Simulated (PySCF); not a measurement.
Geometry (Å), atoms numbered from 1 in this order:
```xyz
18

Ti    0.183    0.106    0.473
C     1.069   -1.525   -0.397
C     1.176    0.483    2.213
C     0.531    1.744   -0.706
S    -2.054   -0.147    0.959
Si   -2.565   -0.659   -1.051
H     1.219   -1.336   -1.474
H     2.052   -1.672    0.085
H     0.461   -2.435   -0.265
H     2.186    0.865    1.988
H     1.252   -0.453    2.793
H     0.616    1.234    2.795
H     0.327    2.648   -0.108
H    -0.087    1.766   -1.618
H     1.599    1.729   -0.989
H    -1.344   -0.566   -1.915
H    -3.088   -2.054   -1.125
H    -3.587    0.290   -1.582
```

Method: structure optimised with PBE0-D3(BJ)/def2-SVP, B3LYP/pcSseg-1 (pcSseg-2 on Ti) with gauge-including orbitals, in PySCF 2.14 (relativity neglected, equivalent nuclei averaged, isolated molecule, single conformer).

Scale: TMS for 13C and 1H and 29Si; 49Ti vs TiCl4; 33S vs CS2 (reference shieldings calculated alike).

| atoms | nucleus | count | δ (ppm) |
| --- | --- | --- | --- |
| S5 | 33S | 1 | ? |
| C2/C3/C4 | 13C | 3 | 76.1 |
| H16/H17/H18 | 1H | 3 | ? |
| H7/H8/H9/H10/H11/H12/H13/H14/H15 | 1H | 9 | 2.12 |
| Ti1 | 49Ti | 1 | 1228 |
| Si6 | 29Si | 1 | -70.3 |

**Question.** Fill in the missing shifts.

**Answer.** 
- H16/H17/H18: 4.93 ppm, hydrogen on a silicon bonded to S
- S5: 208 ppm, sulfur bonded to Si, Ti

Shifts are as computed, not scaled to solution data. Of 1309 compounds with measured shifts, 239 miss one by over three times the rms of a fit or turn the order of signals round; such compounds aren't used in these exercises.

The B3LYP/pcSseg-1 Ti:pcSseg-2 NMR shielding run behind this (18 atoms in its input) took 40 s (wall time) on one thread of Arm Neoverse V1, with a peak memory of 1.3 GiB. The host was shared, so the time is rough.
